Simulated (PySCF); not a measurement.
**Working out the ionisation energy of Rn+**

Rn+ [Xe] 4f14 5d10 6s2 6p5 (2P) → Rn(2+) [Xe] 4f14 5d10 6s2 6p4 (3P). Calculation: PySCF 2.14, in aug-cc-pwCVDZ-PP with ECP60MDF (6s5p4d1f, 48 functions); scalar relativity through the core potential. Frozen: nothing. Energies in hartree (1 hartree = 27.21139 eV):

| part | Rn+ (lower) | Rn(2+) (upper) |
| --- | --- | --- |
| UHF | -287.139259 | -286.445824 |
| MP2 opposite-spin | -0.337112 | -0.321500 |
| MP2 same-spin | -0.201315 | -0.192496 |

Question: What does Hartree-Fock give?

Answer: (-286.445824) − (-287.139259) = 0.693435 hartree = 18.869 eV.

Question: What do MP2 and SCS-MP2 (6/5 opposite-spin, 1/3 same-spin) give?

Answer: The opposite-spin parts differ by 0.425 eV and the same-spin parts by 0.240 eV. MP2: 18.869 + (0.425) + (0.240) = 19.534 eV. SCS-MP2: 18.869 + 1.2 × (0.425) + (0.240)/3 = 19.459 eV.

Reference: 18.99 ± 0.06 eV (theoretical estimate listed by NIST; NIST Atomic Spectra Database, ionization energies), between the lowest levels; spin-orbit coupling is absent from the calculation.

A double-zeta basis recovers only part of the correlation energy.

What remains against the reference includes basis incompleteness and correlation beyond second order.
